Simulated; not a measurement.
Results at the PBE0-D4/def2-TZVP geometry: size of the dipole moment (ωB97M-V/def2-TZVPP) 0.97 D; size of the dipole moment (B3LYP/def2-TZVPP) 1.04 D; HOMO energy (ωB97M-V/def2-TZVPP) -9.08 eV.

Each molecule was computed in one conformer, which needn't be the lowest.

(1) Which molecule gave them?
A. `C[NH][SnH]([F])[O]C`
B. `C[CH](C)[SnH2][CH](C)C`
C. `[OH][SnH]([OH])[Cl]`
D. `C[O][SnH]([Cl])[S]C`

Answers

(1) B. The others give `C[NH][SnH]([F])[O]C`: 2.94, 2.94, -9.38; `C[O][SnH]([Cl])[S]C`: 1.66, 1.65, -9.50; `[OH][SnH]([OH])[Cl]`: 0.76, 0.75, -11.44.

B3LYP here is the variant with VWN-RPA as its local correlation; programs differ in this.

Wall-clock time of a run on species here: PBE0-D4/def2-TZVP vibrational analysis, 1.8 min. It ran on 2 threads (processor not recorded). Development build of the program.
